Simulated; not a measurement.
Values are calculated unless marked as measured or tabulated.
Species: Db11+. Configuration: [Rn] 5f8.

Level of theory: Dirac Kohn-Sham, PBE, spin-unpolarised, spherical densities, finite nucleus; open shells are shared between the two j in proportion to 2j + 1; Fermi nuclear charge, rms radius 5.96 fm (estimated from 0.836 A^(1/3) + 0.57 fm) (a radial shooting solver on a logarithmic mesh with Libxc functionals).

Energy parts (eV):
total: -1079838.27
kinetic: 1444767.97
electron-nucleus: -2882089.87
Hartree: 374042.42
exchange-correlation: -16558.78

Orbitals (lengths in bohr, moments of r in powers of bohr; <r^-3> diverges for s and p1/2; r(max) is where P^2 peaks):
| orbital | occ. | eigenvalue (eV) | <r^-3> | r(max) | small-component weight |
|---|---|---|---|---|---|
| 1s1/2 | 2 | -161280.3 | - | 0.006218 | 1.75e-01 |
| 2s1/2 | 2 | -31943.77 | - | 0.03911 | 4.24e-02 |
| 2p1/2 | 2 | -31022.55 | - | 0.02654 | 4.28e-02 |
| 2p3/2 | 4 | -23452.00 | 57760 | 0.03734 | 3.38e-02 |
| 3s1/2 | 2 | -8548.232 | - | 0.1116 | 1.48e-02 |
| 3p1/2 | 2 | -8109.533 | - | 0.1021 | 1.48e-02 |
| 3p3/2 | 4 | -6306.259 | 15220 | 0.1232 | 1.22e-02 |
| 3d3/2 | 4 | -5618.676 | 2743 | 0.09370 | 1.21e-02 |
| 3d5/2 | 6 | -5286.845 | 1928 | 0.09904 | 1.15e-02 |
| 4s1/2 | 2 | -2493.996 | - | 0.2470 | 5.66e-03 |
| 4p1/2 | 2 | -2285.034 | - | 0.2416 | 5.57e-03 |
| 4p3/2 | 4 | -1784.260 | 4322 | 0.2808 | 4.55e-03 |
| 4d3/2 | 4 | -1456.766 | 752.7 | 0.2670 | 4.32e-03 |
| 4d5/2 | 6 | -1370.694 | 512.0 | 0.2775 | 4.10e-03 |
| 4f5/2 | 6 | -939.8689 | 136.0 | 0.2293 | 3.75e-03 |
| 4f7/2 | 8 | -915.2420 | 124.7 | 0.2337 | 3.66e-03 |
| 5s1/2 | 2 | -751.2637 | - | 0.4967 | 2.06e-03 |
| 5p1/2 | 2 | -661.4080 | - | 0.5038 | 1.96e-03 |
| 5p3/2 | 4 | -523.4920 | 1191 | 0.5786 | 1.57e-03 |
| 5d3/2 | 4 | -390.9805 | 185.4 | 0.6035 | 1.36e-03 |
| 5d5/2 | 6 | -370.1807 | 124.4 | 0.6253 | 1.28e-03 |
| 6s1/2 | 2 | -260.6573 | - | 0.9817 | 6.53e-04 |
| 6p1/2 | 2 | -227.8288 | - | 1.031 | 5.86e-04 |
| 5f5/2 | 3.42857 | -215.4908 | 24.18 | 0.6873 | 9.11e-04 |
| 5f7/2 | 4.57143 | -211.2386 | 21.96 | 0.6991 | 8.83e-04 |
| 6p3/2 | 4 | -194.2833 | 290.7 | 1.183 | 4.66e-04 |

The highest occupied level is 6p3/2 at -194.28 eV. The electron density at the nucleus is 1.878e+07 e/bohr^3. The density falls to 0.001 e/bohr^3 at r = 2.48 bohr. For comparison, the ionisation energy in NIST's Atomic Spectra Database is 221 eV (theoretical). In exact Kohn-Sham theory the highest level is minus the ionisation energy, but local and semilocal functionals leave it too shallow, through self-interaction and a potential that decays too fast; potentials with the right tail come closer.

Beside tabulated values, note that spin-unpolarised runs miss the spin-polarisation part of the exchange energy of open shells.

Cost: the calculation behind this took 0.14 s of wall time on one thread (processor not recorded).
